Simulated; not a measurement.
Computed with an electronic-structure code on PBE0-D4/def2-TZVP structures; ΔE is electronic, products minus reactants. CBS: MP2 limit from def2 TZ/QZ plus the TZ coupled-cluster correction, frozen cores. DFT in def2-TZVPP. B3LYP here is the variant with VWN-RPA as its local correlation; programs differ in this. For Ga outer-core shells are correlated without core-valence functions, which leaves a few kJ/mol of doubt a bond. Scalar relativity is left out up to krypton. Each species was taken in one conformer, which may not be the lowest.

Reaction (redistribution): `CC(C)(C)[O][Zn][F]` + `FC(F)(F)C1=CC(C(F)(F)F)=[O+][Ga-]([F])([Cl])[O]1` → `[F][Zn-]1[O]C(C(F)(F)F)=CC(C(F)(F)F)=[O+]1` + `CC(C)(C)[O][Ga]([F])[Cl]`

```tsv
level	ΔE (kcal/mol)
BLYP-D4	2.7
B97M-V	3.0
B3LYP-D4	2.0
r2SCAN0-D4	1.8
B2PLYP	1.5
B3LYP	1.2
LC-ωPBE	1.9
MP2/def2-SVP	-3.5
```

What does CCSD(T)/CBS give? (An estimate is asked.)

The program gave: +0.1 kcal/mol. The listed levels differ from it by 2.6, 2.9, 1.9, 1.7, 1.4, 1.1, 1.8, -3.6 kcal/mol.

Largest T1 diagnostic among the species: 0.016.

From PBE to PBE0 (25 % exact exchange), in def2-TZVPP and without D4, ΔE moves by −0.8 kcal/mol. Leaving LDA and LC-ωPBE aside and taking each functional with its dispersion term where it has one, the values, not all of them listed here, spread over 2.3 kcal/mol, from BHLYP-D4 to revPBE-D4. LDA lies +0.9 kcal/mol from PBE without D4. In def2-TZVPP, CCSD(T) changes the Hartree–Fock value by +3.0 kcal/mol (the triples alone add +0.4 kcal/mol) and MP2 changes it by +3.9 kcal/mol.

CCSD(T)/CBS has its own doubt, a few kJ/mol and more with outer-core shells, so smaller differences from it don't rank the levels.

Wall times of runs on species here (16 to 17 atoms): BHLYP-D4/def2-TZVPP single point (4 runs), 2.3 to 16 s each; BLYP-D4/def2-TZVPP single point (4 runs), 1.9 to 11 s each; LC-wPBE/def2-TZVPP single point (3 runs), 3.2 to 14 s each; PBE0-D4/def2-TZVP vibrational analysis (2 runs), 2.5 to 4.9 min each. They ran on one NVIDIA H100 GPU, with 2 to 11 threads (processor not recorded). Some GPUs were shared with other jobs. The program was a development build.
